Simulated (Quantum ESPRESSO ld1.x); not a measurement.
Np III, configuration [Rn] 5f5.

Calculated with ld1.x of Quantum ESPRESSO 7.5: scalar-relativistic Kohn-Sham, LDA (Slater exchange, VWN5 correlation), spin-polarised, spherical densities, point nucleus; open shells are filled with parallel spins first.

Energy parts (Ry):
part                       energy
total                  -57505.120
kinetic                 68024.413
electron-nucleus      -145900.801
Hartree                 21305.506
exchange-correlation     -934.238

Orbitals (lengths in bohr, moments of r in powers of bohr; <r^-3> diverges for s and p1/2; r(max) is where P^2 peaks):
| orbital | occ. | eigenvalue (Ry) | <r^4> | <r^-3> | <r> | r(max) |
|---|---|---|---|---|---|---|
| 1s down | 1 | -8757.43 | 1.844e-07 | - | 0.01342 | 0.0079 |
| 1s up | 1 | -8757.43 | 1.844e-07 | - | 0.01342 | 0.0079 |
| 2s up | 1 | -1644.86 | 0.00002514 | - | 0.05637 | 0.048 |
| 2s down | 1 | -1644.86 | 0.00002514 | - | 0.05637 | 0.048 |
| 2p up | 3 | -1360.92 | 0.00002318 | 49740 | 0.05270 | 0.041 |
| 2p down | 3 | -1360.92 | 0.00002318 | 49740 | 0.05270 | 0.041 |
| 3s up | 1 | -417.282 | 0.0008872 | - | 0.1455 | 0.135 |
| 3s down | 1 | -417.251 | 0.0008871 | - | 0.1455 | 0.135 |
| 3p up | 3 | -338.735 | 0.001068 | 12120 | 0.1500 | 0.138 |
| 3p down | 3 | -338.702 | 0.001068 | 12120 | 0.1500 | 0.138 |
| 3d up | 5 | -271.900 | 0.0008253 | 1333 | 0.1365 | 0.112 |
| 3d down | 5 | -271.874 | 0.0008252 | 1333 | 0.1365 | 0.112 |
| 4s up | 1 | -107.497 | 0.01785 | - | 0.3147 | 0.300 |
| 4s down | 1 | -107.473 | 0.01785 | - | 0.3147 | 0.300 |
| 4p up | 3 | -81.8621 | 0.02499 | 3205 | 0.3397 | 0.320 |
| 4p down | 3 | -81.8405 | 0.02498 | 3205 | 0.3397 | 0.320 |
| 4d up | 5 | -56.5340 | 0.03130 | 322.0 | 0.3522 | 0.325 |
| 4d down | 5 | -56.5104 | 0.03126 | 322.0 | 0.3522 | 0.325 |
| 4f up | 7 | -29.8112 | 0.03547 | 72.27 | 0.3475 | 0.281 |
| 4f down | 7 | -29.7778 | 0.03536 | 72.28 | 0.3474 | 0.281 |
| 5s up | 1 | -24.6356 | 0.3183 | - | 0.6529 | 0.621 |
| 5s down | 1 | -24.5268 | 0.3159 | - | 0.6518 | 0.621 |
| 5p up | 3 | -16.6612 | 0.5305 | 769.1 | 0.7368 | 0.689 |
| 5p down | 3 | -16.5212 | 0.5258 | 774.5 | 0.7351 | 0.689 |
| 5d up | 5 | -8.41482 | 1.098 | 62.75 | 0.8655 | 0.783 |
| 5d down | 5 | -8.24272 | 1.089 | 63.35 | 0.8631 | 0.777 |
| 6s up | 1 | -4.52256 | 7.809 | - | 1.444 | 1.32 |
| 6s down | 1 | -4.33903 | 8.059 | - | 1.453 | 1.33 |
| 6p up | 3 | -2.63915 | 19.32 | 120.9 | 1.790 | 1.58 |
| 6p down | 3 | -2.49334 | 20.64 | 115.9 | 1.815 | 1.60 |
| 5f up | 5 | -1.13263 | 14.79 | 5.852 | 1.437 | 1.04 |
| 5f down | 0 | -0.95864 | 19.35 | 5.633 | 1.494 | 1.04 |

The highest occupied level is 5f up at -15.410 eV. Spin moment in Bohr magnetons: 5. For comparison, the ionisation energy in NIST's Atomic Spectra Database is 19.7 eV (semi-empirical). In exact Kohn-Sham theory the highest level is minus the ionisation energy, but local and semilocal functionals leave it too shallow, through self-interaction and a potential that decays too fast; potentials with the right tail come closer.

Beside tabulated values, note that scalar-relativistic runs lack spin-orbit coupling.

Run time: the calculation behind this took 2.4 s on one thread (processor not recorded).
